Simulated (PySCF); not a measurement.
Here is a job for PySCF.
```python
from pyscf import gto, scf, dft

mol = gto.Mole()
mol.atom = '''
    C    -0.010119    0.884815   -0.037771
    C     0.763151   -0.350676    0.056893
    C    -0.755227   -0.368292    0.051022
    H    -0.016347    1.664921   -0.767964
    H     1.314627   -0.706453   -0.807718
    H     1.252008   -0.593943    0.991133
    H    -1.245517   -0.622918    0.981477
    H    -1.291599   -0.736689   -0.817794
'''
mol.basis = 'sto-3g'
mol.charge = 0
mol.spin = 1
mol.verbose = 4
mol.build()

mf = dft.UKS(mol)
mf.xc = 'b3lyp'
mf.kernel()
mf.analyze()
```

Predict the HOMO energy from B3LYP/STO-3G (PySCF).

-4.26 eV

Estimate the dipole moment that B3LYP/STO-3G returns for this input.

0.38 D

What total energy does B3LYP/STO-3G give?

-115.7791 Eh

What nuclear repulsion energy does B3LYP/STO-3G give?

69.5476 Eh

What is the computed <S^2> (B3LYP/STO-3G)?

0.753

Estimate the number of basis functions that B3LYP/STO-3G returns for this input.

20

These values belong to the state on which the SCF converged, which isn't shown to be the lowest.
